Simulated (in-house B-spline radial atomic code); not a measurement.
**The livermorium ion Lv⁺: [Rn] 5f14 6d10 7s1 7p4 (with a hole in an inner shell)**

Computed with a B-spline radial code for spherical atoms: Dirac-Hartree-Fock, average of configuration, Fermi nucleus of rms radius 6.12259 fm.

Z_r = [3n² - l(l+1)]/(2<r>); Z_e = n√(-2ε); the last column is Slater's effective charge. Values are occupation-weighted means over j. An effective charge above Z reflects the relativistic contraction of the inner shells.

```
shell  electrons   ε (eV)  <r> (bohr)     Z_r     Z_e  Slater
   1s          2  -212130    0.009152  163.90  124.87  115.70
   2s          2   -44143     0.03748  160.10  113.92  111.85
   2p          6   -34215     0.03812  131.18  100.29  111.85
   3s          2   -12059         0.1  134.99   89.31  104.75
   3p          6  -9356.4      0.1088  114.91   78.67  104.75
   3d         10  -7113.8      0.1038  101.19   68.60   94.85
   4s          2  -3581.7      0.2149  111.71   64.90   88.25
   4p          6  -2684.2      0.2397   95.97   56.18   88.25
   4d         10  -1864.2      0.2526   83.12   46.82   76.85
   4f         14  -1237.7      0.2394   75.19   38.15   65.45
   5s          2  -1000.9      0.4249   88.26   42.88   58.35
   5p          6  -693.29      0.4865   75.02   35.69   58.35
   5d         10  -395.17      0.5549   62.17   26.95   44.85
   6s          2  -223.02      0.8534   63.28   24.29   26.35
   5f         14  -152.43      0.6431   48.98   16.74   33.45
   6p          6  -130.48        1.04   50.98   18.58   26.35
   6d         10   -43.37       1.395   36.56   10.71   12.85
   7s          1  -37.239        1.95   37.70   11.58    7.30
   7p          4  -17.017       2.758   26.29    7.83    7.30
```

The least bound orbital is 7p3/2 at -14.1 eV, and it is also the most diffuse (<r> = 3.012 bohr).

Spin-orbit splittings of the orbital energies (j = l + 1/2 above j = l - 1/2 when positive): 2p 13320 eV, 3p 3263 eV, 3d 527.5 eV, 4p 948.7 eV, 4d 147.5 eV, 4f 43.37 eV, 5p 276.5 eV, 5d 38.93 eV, 5f 8.801 eV, 6p 65.92 eV, 6d 5.938 eV, 7p 8.744 eV.

The calculation behind this took 2.2 s (wall time) on one thread (processor not recorded).
